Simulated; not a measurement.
Saddle point of CH₄BFS, closed shell (CH₄BFS ([CH3][B]([F])[SH]) → CH₃BS ([CH3][B][S]) + HF; bonds formed: F2–H4; bonds broken: B1–F2, S3–H4), PBE0-D4/def2-TZVP structure:

B1  (0.306, -0.278, -0.338)
F2  (-1.052, -0.127, -1.360)
S3  (1.329, -1.158, -1.354)
H4  (-0.347, -0.674, -1.921)
C5  (0.004, 0.425, 0.993)
H6  (-0.219, 1.483, 0.831)
H7  (-0.872, -0.019, 1.475)
H8  (0.853, 0.348, 1.674)
(Å)

Energies are electronic, without zero-point energy. Barriers and step energies count from the start structure reached by relaxing down the imaginary mode; all methods use the PBE0-D4 structures, on which another method's saddle can fall below an end. Computed with an electronic-structure code (basis: def2-TZVPP, with def2-QZVPP for the basis limit); correlated methods freeze the cores. B3LYP uses VWN-RPA correlation. Extrapolation: Hartree–Fock as exp(−7.88 √X), correlation as X^−2.97.

```
      method  barrier (kcal/mol)  step energy (kcal/mol)
       SPW92               44.24                   41.19
      PBE-D4                   ?                   35.89
     BLYP-D4               48.84                   34.07
   r2SCAN-D4               50.00                   38.22
      B97M-V               52.89                   37.94
     PBE0-D4               51.12                   38.25
    B3LYP-D4               52.42                   36.49
  r2SCAN0-D4               53.04                   39.58
    BHLYP-D4               57.82                   39.65
CAM-B3LYP-D4               53.93                   39.31
     wB97X-V               53.81                   39.98
     wB97M-V               51.71                   37.94
      B2PLYP               52.26                   35.94
    PBE-QIDH                   ?                   38.56
  RPA on PBE               52.36                   35.83
          HF               66.22                   40.38
         MP2                   ?                   34.61
        CCSD               55.81                   37.40
     CCSD(T)               52.86                   35.97
```

Question: Fill in the withheld barriers. (An estimate is asked for; the value comes from the calculation.)

Answer: Computed: PBE-D4 46.47; MP2 50.66; PBE-QIDH 53.12 kcal/mol. Each is the energy of the saddle less that of the start structure, by the same method.

For comparison, the barrier by CCSD(T) at an estimated basis limit (MP2 extrapolated from triple and quadruple zeta, plus CCSD(T) − MP2 in triple zeta) is 52.46 kcal/mol.

T1 diagnostic: at most 0.016. The end structure is not quite a true minimum (one mode of 34i cm⁻¹).

Labels in which every atom is bracketed show which atoms are joined, not bond orders.

For scale, one of the runs: CCSD(T)/def2-TZVPP, 191 basis functions, launched by `dft run in.yaml --threads 2 --pin off --events-out ev --progress --plain --max-ram 4352MiB`. The run took 58 s on 2 CPU threads of an Arm Neoverse V2 (shared host), with 2.1 GiB of host memory at its peak.
